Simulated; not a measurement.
Ge5C, relaxed as a singlet with RKS PBE-D4/def2-SVP, starting from the GFN2-xTB geometry. Force threshold 0.02 eV/Å.

The restricted singlet is unstable towards broken spin symmetry in Hartree–Fock (as tested in another run); at PBE-D4/def2-SVP this wasn't settled. Another isomer (singlet) lies 1.92 eV lower at PBE0-D4/def2-TZVP; other spin states weren't run for this one.

Start:

```xyz
6

Ge    2.537    0.614   -0.022
Ge   -2.478   -0.968    1.110
Ge   -0.333   -1.647    0.306
Ge    0.665    1.314   -1.471
Ge   -1.201    0.775    0.071
C     0.810   -0.088    0.005
```

```
        step   energy (eV)  largest force component (eV/Å)  SCF passes
           1  -283548.2142                           0.887          26
           2  -283548.3403                           0.319          24
           3  -283548.3548                           0.097          23
4 (rejected)  -283548.3534                           0.115          24
           5  -283548.3596                           0.060          24
           6  -283548.3600                           0.047          23
           7  -283548.3605                           0.013          25
```

Force components are those of the run's own axes.

End:

Cartesian coordinates in Å:
```
Ge 2.5620 0.5860 -0.0124
Ge -2.5475 -0.9431 1.1634
Ge -0.3070 -1.7005 0.3990
Ge 0.6934 1.4867 -1.4730
Ge -1.2063 0.6895 -0.0054
C 0.8055 -0.1185 -0.0716
```

By distances, no bond broke or formed. The bond that changes most is Ge2–Ge3, from 2.39 to 2.49 Å (atoms count from 1).

No frequencies were taken in this run, so the end may be a saddle point.

Hardware: 4 threads of Intel Xeon 6975P-C on a shared host. Wall time 8 s.
